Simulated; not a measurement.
Neutral moscovium inside a hard spherical wall (all orbitals vanish at R), configuration held at [Rn] 5f14 6d10 7s2 7p3 and not refilled when levels cross. Calculated with a radial shooting solver on a logarithmic mesh with Libxc functionals: scalar-relativistic Kohn-Sham, LDA (Slater exchange, VWN5 correlation), spin-unpolarised, spherical densities, point nucleus. Eigenvalues in eV, with the zero of energy where the potential of the charges vanishes at infinity; a dash marks a level that is unbound or too diffuse for the functional's potential to be trusted. A positive occupied level is held by the wall or, in an anion where self-interaction has pushed it up, behind a barrier. The pressure on the wall is -dE/dV.

R (bohr)  E (hartree)  kinetic (hartree)    e(6p)    e(6d)    e(7s)   e(7p)  e(7d, empty)  e(6f, empty)  pressure (GPa)
free      -50632.6058          70657.187  -85.981  -21.800  -19.121  -4.432             -             -               0
20        -50632.6058          70657.189  -85.981  -21.800  -19.121  -4.432         0.619         1.444        < 0.0001
10        -50632.6050          70657.195  -85.919  -21.738  -19.064  -4.381         1.731         4.373          0.0204
7         -50632.5843          70657.330  -85.192  -21.030  -18.415  -3.721         4.386         8.135            1.12
4         -50631.8566          70660.860  -78.214  -14.541  -12.322   5.753        24.946        23.095             154
3         -50628.9505          70674.234  -65.335   -2.475    1.681  29.007        63.820        43.841            1700
2.5       -50623.0587          70699.348  -49.424   14.153   24.588  65.146        115.79        69.848            7350
2         -50603.5057          70775.930  -15.497   54.969   89.512  159.52        236.55        129.97           41100
1.5       -50521.3472          71068.781   85.620   186.36   315.72  451.68        575.74        304.83          346000

Run times: 9 timed runs behind this took 0.19 to 0.23 s of wall time each (median 0.2 s), on one thread (processor not recorded).
